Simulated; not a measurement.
Species: neutral platinum. Configuration: [Xe] 4f14 5d9 7s1 (not the ground configuration). Method: scalar-relativistic Kohn-Sham, BP86, spin-unpolarised, spherical densities, point nucleus; computed with a radial shooting solver on a logarithmic mesh with Libxc functionals.

Unscreened Slater integrals over Kohn-Sham orbitals (hartree). Empty in this configuration: 6s.

\begin{tabular}{lr}
integral & value \\ \hline
F0(7s,7s) & 0.10891 \\
F0(7s,5d) & 0.14000 \\
G2(7s,5d) & 0.0050988 \\
F0(7s,5p) & 0.14177 \\
G1(7s,5p) & 0.0020502 \\
F0(7s,4f) & 0.14348 \\
G3(7s,4f) & 0.00084058 \\
F0(7s,6s) & 0.13615 \\
G0(7s,6s) & 0.0053020 \\
F0(5d,5d) & 0.55196 \\
F2(5d,5d) & 0.27987 \\
F4(5d,5d) & 0.18303 \\
F0(5d,5p) & 0.64645 \\
F2(5d,5p) & 0.30908 \\
G1(5d,5p) & 0.36575 \\
G3(5d,5p) & 0.22497 \\
F0(5d,4f) & 0.72758 \\
F2(5d,4f) & 0.15984 \\
F4(5d,4f) & 0.073040 \\
G1(5d,4f) & 0.051581 \\
G3(5d,4f) & 0.048152 \\
G5(5d,4f) & 0.038404 \\
F0(5d,6s) & 0.39214 \\
G2(5d,6s) & 0.10195 \\
F0(5p,5p) & 0.81463 \\
F2(5p,5p) & 0.43819 \\
F0(5p,4f) & 1.0051 \\
F2(5p,4f) & 0.31161 \\
G2(5p,4f) & 0.12046 \\
G4(5p,4f) & 0.10127 \\
F0(5p,6s) & 0.41672 \\
G1(5p,6s) & 0.029322 \\
F0(4f,4f) & 1.7745 \\
F2(4f,4f) & 0.87761 \\
F4(4f,4f) & 0.55802 \\
F6(4f,4f) & 0.40365 \\
F0(4f,6s) & 0.43890 \\
G3(4f,6s) & 0.010999 \\
F0(6s,6s) & 0.33302 \\
\end{tabular}

Derived for the open shells (J is the average intra-shell exchange parameter used in DFT+U). 5d: Racah B = F2/49 - 5 F4/441 = 0.003637 hartree, C = 35 F4/441 = 0.01453 hartree, C/B = 3.99, F4/F2 = 0.654, J = (F2 + F4)/14 = 0.03306 hartree.

Cost: the calculation behind this took 0.19 s of wall time on one thread of Arm Neoverse V2. The host was shared, so the time is rough.
